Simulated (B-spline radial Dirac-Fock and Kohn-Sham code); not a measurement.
## Energy-loss ionisation edge M2 of Sg

System: neutral seaborgium in the configuration 1s2 2s2 2p6 3s2 3p6 3d10 4s2 4p6 4d10 4f14 5s2 5p6 5d10 5f14 6s2 6p6 6d4 7s2 (predicted ground configuration). The computed values come from a B-spline atomic structure program: the first Born approximation with generalised oscillator strengths from a Dirac-Hartree-Slater potential (longitudinal and transverse terms; continuum final states only, so no white lines or fine structure). The edge is taken at 8263.7 eV (orbital energy of the model).

Generalised oscillator strength df/dE of the whole subshell in 10⁻³ per eV, against momentum transfer:

```csv
q (1/a₀),15 eV above,65 eV above,150 eV above,250 eV above
0.0400,0.0872,0.0852,0.0846,0.0840
0.0527,0.0872,0.0852,0.0846,0.0840
0.0695,0.0872,0.0852,0.0846,0.0840
0.0916,0.0872,0.0852,0.0846,0.0840
0.121,0.0872,0.0852,0.0846,0.0840
0.159,0.0872,0.0852,0.0846,0.0840
0.210,0.0872,0.0852,0.0846,0.0840
0.277,0.0872,0.0852,0.0847,0.0840
0.365,0.0872,0.0853,0.0847,0.0841
0.481,0.0872,0.0853,0.0847,0.0841
0.634,0.0872,0.0854,0.0848,0.0842
0.836,0.0872,0.0856,0.0850,0.0844
1.10,0.0872,0.0858,0.0853,0.0846
1.45,0.0872,0.0863,0.0857,0.0850
1.91,0.0871,0.0871,0.0865,0.0858
2.52,0.0871,0.0885,0.0879,0.0871
3.33,0.0871,0.0908,0.0903,0.0893
4.39,0.0870,0.0948,0.0944,0.0931
5.78,0.0869,0.101,0.101,0.0993
7.62,0.0868,0.110,0.111,0.109
10.0,0.0866,0.122,0.124,0.122
13.2,0.0857,0.131,0.136,0.134
17.5,0.0809,0.127,0.133,0.132
23.0,0.0647,0.0961,0.101,0.101
30.3,0.0351,0.0485,0.0507,0.0515
40.0,0.0104,0.0139,0.0145,0.0148
```

As q goes to zero the values tend to the optical oscillator strength. At 250 eV above the edge the largest value on this grid is at q = 13.2 per a₀; a free electron at rest would take up the loss of 8514 eV at q = 25.0 per a₀, where the Bethe ridge forms once the loss is well above the edge energy.
